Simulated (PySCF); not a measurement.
Ligand exchange on a metal centre used in film growth or etching (Zr NH2-OCH3). All species are isolated molecules in the gas phase. One relaxed conformer stands for each flexible species; it need not be the lowest.

Level of theory: B3LYP-D3(BJ)/def2-TZVP // PBE-D3(BJ)/def2-SVP (PySCF). All candidates: neutral, multiplicity 1. B3LYP has the VWN-RPA correlation part, as in Gaussian. 

```
Property          Value
-------------  --------
HOMO–LUMO gap   7.17 eV
HOMO           -7.29 eV
LUMO           -0.12 eV
```

**Question.** Identify which member has these values.
A. [Zr(NH2)(OCH3)3]
B. [Zr(OCH3)4]
C. [Zr(NH2)3(OCH3)]
D. [Zr(NH2)2(OCH3)2]

**Answer.** B, [Zr(OCH3)4]. The others give [Zr(NH2)2(OCH3)2]: 6.06 eV, -6.41 eV, -0.35 eV; [Zr(NH2)(OCH3)3]: 6.33 eV, -6.56 eV, -0.23 eV; [Zr(NH2)3(OCH3)]: 6.19 eV, -6.48 eV, -0.29 eV
